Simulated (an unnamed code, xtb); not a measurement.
One start relaxed at several levels (xtb for GFN2-xTB, else the unnamed code in def2-TZVP; the unnamed code runs restricted): C2H9ClSi2 (intended: SMILES C[SiH2][SiH2]CCl), all coordinates scaled by 0.85.

```xyz
14

C     -0.0001     1.6694    -1.2886
Si     0.5935     0.3452    -0.6484
Si    -0.6487    -0.3583     0.6033
C     -0.0708    -1.6889     1.2477
Cl     1.1695    -1.3703     2.0513
H     -0.8111     1.4703    -1.7265
H     -0.1570     2.3037    -0.6087
H      0.6155     2.0205    -1.9106
H      1.6670     0.6076    -0.0651
H      0.7997    -0.4982    -1.5471
H     -0.8617     0.4850     1.5006
H     -1.7195    -0.6163     0.0130
H     -0.7211    -2.0685     1.8151
H      0.1448    -2.3013     0.5638
```
Charge 0, spin multiplicity 1.

Bonds are judged by distance (1.2 times the sum of covalent radii, 1.32 for bridging hydrogen, 1.5 where pieces are held stiffly; atoms across a flat four-ring of two O, N, S or halogen bridges, and doubly bridged s-block atoms, are not joined).

```json
[
 {"level": "GFN2-xTB", "first stationary point": "very flat minimum (lowest mode 19 cm⁻¹; its symmetry is not resolved)", "lowering from it (kcal/mol)": "0.0", "final structure": "same bonds", "point group": "C1", "C–Cl bonds (Å)": "1.786", "C–Si bonds (Å)": "1.900 to 1.916", "Si–Si bonds (Å)": "2.320", "lowest mode (cm⁻¹)": "19", "rough cost (core-s, shared machine)": "-"},
 {"level": "PBE", "first stationary point": "minimum", "lowering from it (kcal/mol)": "0.0", "final structure": "same bonds", "point group": "C1", "C–Cl bonds (Å)": "1.806", "C–Si bonds (Å)": "1.890 to 1.904", "Si–Si bonds (Å)": "2.354", "lowest mode (cm⁻¹)": "31", "rough cost (core-s, shared machine)": "300"},
 {"level": "PBE0", "first stationary point": "minimum", "lowering from it (kcal/mol)": "0.0", "final structure": "same bonds", "point group": "C1", "C–Cl bonds (Å)": "(withheld)", "C–Si bonds (Å)": "(withheld)", "Si–Si bonds (Å)": "(withheld)", "lowest mode (cm⁻¹)": "31", "rough cost (core-s, shared machine)": "600"}
]
```

**Question.** Estimate the withheld PBE0 entries.

**Answer.** 
- PBE0, C–Cl bonds (Å): 1.787
- PBE0, C–Si bonds (Å): 1.878 to 1.893
- PBE0, Si–Si bonds (Å): 2.346

GFN2-xTB: Another start of this set ends 38.2 kcal/mol lower at this level (C[SiH2]C[SiH2]Cl; C1).
PBE: Another start of this set ends 38.9 kcal/mol lower at this level (C[SiH2]C[SiH2]Cl; C1).
PBE0: Another start of this set ends 41.3 kcal/mol lower at this level (C[SiH2]C[SiH2]Cl; C1).
